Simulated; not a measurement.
Be III, configuration [He].

All-electron calculation, Dirac Kohn-Sham, LDA (Slater exchange, Perdew-Wang correlation), spin-unpolarised, spherical densities, point nucleus. Program: a radial shooting solver on a logarithmic mesh with Libxc functionals.

Energy parts (eV):
part                    energy
total                 -365.900
kinetic                363.331
electron-nucleus      -794.856
Hartree                122.270
exchange-correlation   -56.645

Orbitals (lengths in bohr, moments of r in powers of bohr; r(max) is where P^2 peaks):
orbital  occ.  eigenvalue (eV)  r(max)
1s1/2       2        -130.8035  0.2677
2s1/2       0         -20.3472   1.714
2p1/2       0         -16.8970   1.522
2p3/2       0         -16.8942   1.522

The highest occupied level is 1s1/2 at -130.80 eV. Summed over all electrons, <r^2> = 0.4808 bohr^2, which gives a Langevin (diamagnetic) susceptibility term of -0.381 x 10^-6 cm^3/mol. The density falls to 0.001 e/bohr^3 at r = 1.48 bohr.

The run behind this needed 0.04 s (wall time) on one thread (processor not recorded).
